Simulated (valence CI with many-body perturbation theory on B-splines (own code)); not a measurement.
From CI to CI+MBPT in Rf I

Computed by configuration interaction combined with many-body perturbation theory (CI+MBPT): four valence electrons over a frozen Dirac-Fock core [Rn] 5f14, radial functions for each j: 9 s, 9 p, 10 d, 8 f, 5 g, 3 h, 1 i, with the one-electron correlation potential Σ1 (screened to all orders), the two-electron term Σ2, the three-electron term Σ3, Breit, model QED; selected single and double excitations, second order for the rest, scaled by the run's own slope (own B-spline code, finite nucleus).

For open d shells near neutrality this method errs by about 400 cm⁻¹ on average, and by 1,000 to 3,000 in the worst levels. Among the levels kept, up to 400 cm⁻¹ of a level comes from second order outside the variational space, and about a tenth of that is noise between levels of different J, which matters for small intervals.

Each rung adds one term. CI alone is the Dirac-Coulomb CI over the frozen core; QED comes last and gives the full result, which names the levels. Energies are above 6d2 7s2 3F_2 on the same rung, in eV. A blank means that the level has no clear partner on that rung.

Names give the largest LS component (configuration and term), which can be under half, so a name can repeat, a term be missing and a line seem to break the LS rules; names also repeat where a configuration has a term twice. Letters in brackets count levels of one name in rising energy.

| Level | CI alone |
| --- | --- |
| 6d 7s2 7p 3F°_2 | -0.3965 |
| 6d2 7s2 3F_3 | 0.4156 |
| 6d2 7s2 3P_0 | 0.1846 |
| 6d2 7s2 3P_2 [a] | 0.6383 |
| 6d2 7s2 3F_4 | 0.7352 |
| 6d2 7s2 3P_1 | 0.7955 |
| 6d 7s2 7p 3D°_1 | 0.3926 |
| 6d 7s2 7p 3P°_2 [a] | 0.5140 |
| 6d 7s2 7p 3F°_3 | 0.5320 |
| 6d2 7s2 3P_2 [b] | 1.247 |
| 6d2 7s2 1G_4 | 1.325 |
| 6d 7s2 7p 3D°_2 | 1.045 |
| 6d 7s2 7p 3P°_1 | 1.380 |
| 6d 7s2 7p 3P°_0 | 1.423 |
| 6d 7s2 7p 3D°_3 | 1.471 |
| 6d2 7s 7p 5G°_2 | 1.983 |

Question: What do these energies become with core correlation, Breit and QED?

Answer: 6d 7s2 7p 3F°_2 0.4228 (+0.8193); 6d2 7s2 3F_3 0.5871 (+0.1715); 6d2 7s2 3P_0 0.6080 (+0.4235); 6d2 7s2 3P_2 [a] 0.8996 (+0.2613); 6d2 7s2 3F_4 1.016 (+0.2812); 6d2 7s2 3P_1 1.024 (+0.2284); 6d 7s2 7p 3D°_1 1.128 (+0.7355); 6d 7s2 7p 3P°_2 [a] 1.477 (+0.9629); 6d 7s2 7p 3F°_3 1.496 (+0.9637); 6d2 7s2 3P_2 [b] 1.643 (+0.3958); 6d2 7s2 1G_4 1.689 (+0.3636); 6d 7s2 7p 3D°_2 1.907 (+0.8619); 6d 7s2 7p 3P°_1 2.181 (+0.8011); 6d 7s2 7p 3P°_0 2.229 (+0.8060); 6d 7s2 7p 3D°_3 2.336 (+0.8656); 6d2 7s 7p 5G°_2 2.465 (+0.4819).

Question: How does the ionisation energy move along the ladder, and which term matters most?

Answer: CI alone 5.9043, + Σ1 6.2703, + Σ2 6.1871, + Σ3 6.1740, + Breit 6.1818, + QED 6.2000 eV. The largest step is Σ1, 0.3660 eV. NIST lists 6.02 ± 0.04 eV (theoretical), further off than its uncertainty and the later steps.

Timing: a run of the calculation behind this took 12 min on one thread of Intel Xeon at 2.3 GHz. The host was shared, so the time is rough.
